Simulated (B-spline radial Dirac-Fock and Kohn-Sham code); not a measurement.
Auger decay of the 4f7/2 hole in Hs⁷⁺

System: Hs⁷⁺, configuration [Rn] 5f14 6d1 (predicted ground configuration).

The run's input, task.json:

```json
{"items": [{
  "Z": 108,
  "q": 7,
  "cfg": [[1, 0, 2], [2, 0, 2], [2, 1, 6], [3, 0, 2], [3, 1, 6], [3, 2, 10], [4, 0, 2], [4, 1, 6], [4, 2, 10], [4, 3, 14], [5, 0, 2], [5, 1, 6], [5, 2, 10], [5, 3, 14], [6, 0, 2], [6, 1, 6], [6, 2, 1]],
  "A": 269,
  "rrms": 5.9666,
  "do": ["binding", "quiet", "decay"],
  "holes": ["K", "L1", "L2", "L3", "M1", "M2", "M3", "M4", "M5", "N1", "N2", "N3", "N4", "N5", "N6", "N7"]
}]}
```

Run with: `python xray_run.py task.json out`

These are calculated numbers from a radial atomic solver; the model is independent-particle rates on relativistic LDA orbitals of the hole state (multipoles up to L = 3, Coulomb Auger matrix elements, transition energies from Dirac-Fock). Kinetic energies are configuration averages from the vacuum level; the two-hole energies are estimated from single-hole states.

```
transition  kinetic energy (eV)  width (meV)  share (%)
   N7-O1O7                 9.57          113        8.2
   N7-O3O4                67.18         58.8        4.3
   N7-O3O5                93.02          103        7.5
   N7-O2O7                112.4         90.3        6.6
   N7-O3O7                275.8          155       11.3
   N7-O4O7                426.8          139       10.1
   N7-O5O7                452.3          178       13.0
   N7-O6O7                629.9          175       12.8
   N7-O7O7                634.8          182       13.3
   N7-O7P3                645.0         27.0        2.0
```

Channels within a few eV of threshold rest on estimated energies and may be closed in reality. The listed channels hold 89 % of the non-radiative rate. Summed by principal shells, of 1.37 eV in all: NOO 93.1 %, NOP 6.9 %.
